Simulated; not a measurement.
## Ligand exchange: NaBr + C3H8O → NaOH + C3H7Br

Species: NaBr, singlet; C3H8O (1-propanol) `CCCO`, singlet; NaOH `[OH][Na]`, singlet; C3H7Br `CCCBr`, singlet. The partners trade Br for OH: Na–Br and C–OH bonds give way to Na–OH and C–Br.

Shapes, held fixed at every level: PBE0-D4/def2-TZVP. Flexible molecules stand in one conformer, not always the lowest. Programs: an electronic-structure code. Electronic energies: no zero-point or thermal term.

```json
{"level": "HF/def2-TZVPP", "kind": "Hartree–Fock", "ΔE (kJ/mol)": "+183.8", "less CCSD(T)/def2-TZVPP": "+47.2", "core time (sum over the molecules)": "–"}
{"level": "PBE-D4/def2-TZVPP", "kind": "GGA", "ΔE (kJ/mol)": "+131.9", "less CCSD(T)/def2-TZVPP": "-4.7", "core time (sum over the molecules)": "18 s"}
{"level": "r2SCAN-D4/def2-TZVPP", "kind": "meta-GGA", "ΔE (kJ/mol)": "+141.4", "less CCSD(T)/def2-TZVPP": "+4.8", "core time (sum over the molecules)": "32 s"}
{"level": "B3LYP-D4/def2-TZVPP", "kind": "global hybrid", "ΔE (kJ/mol)": "+137.5", "less CCSD(T)/def2-TZVPP": "+0.9", "core time (sum over the molecules)": "30 s"}
{"level": "PBE0-D4/def2-TZVPP", "kind": "global hybrid", "ΔE (kJ/mol)": "+146.0", "less CCSD(T)/def2-TZVPP": "+9.4", "core time (sum over the molecules)": "20 s"}
{"level": "B2PLYP/def2-TZVPP", "kind": "double hybrid", "ΔE (kJ/mol)": "+137.8", "less CCSD(T)/def2-TZVPP": "+1.2", "core time (sum over the molecules)": "40 s"}
{"level": "MP2/def2-TZVPP", "kind": "perturbation theory", "ΔE (kJ/mol)": "+125.8", "less CCSD(T)/def2-TZVPP": "-10.8", "core time (sum over the molecules)": "–"}
{"level": "CCSD(T)/def2-TZVPP", "kind": "coupled cluster or CI", "ΔE (kJ/mol)": "+136.6", "less CCSD(T)/def2-TZVPP": "0.0", "core time (sum over the molecules)": "14 min"}
```

The highest level, CCSD(T)/def2-TZVPP, gives ΔE = +136.6 kJ/mol; the levels span +125.8 to +183.8. The column of differences is taken from that level and isn't an error. No measured value is set beside it here. Relativity is left out for Br unless named. Correlated rows may include outer-core shells of Br, Na, which these sets cover unevenly. Core time is wall time times threads, on shared x86 and Arm servers, and rough.

Timing: 28 timed runs behind this (inputs of 2 to 12 atoms) took 0.55 s to 3.4 min of wall time each (median 2.7 s), on 1 to 4 threads of AMD EPYC 7R13 or Arm Neoverse V2 (where recorded). Of these: PBE-D4/def2-TZVPP single point (4 runs), 0.56 to 2.8 s each on 2 to 4 threads; B3LYP-D4/def2-TZVPP single point (4 runs), 0.65 to 5 s each on 2 to 4 threads; r2SCAN-D4/def2-TZVPP single point (4 runs), 0.96 to 5.5 s each on 2 to 4 threads; CCSD(T)/def2-TZVPP single point (4 runs), 1.1 s to 3.1 min each on 2 to 4 threads. This isn't a like-for-like benchmark. Some hosts were shared, and the program was a development build.
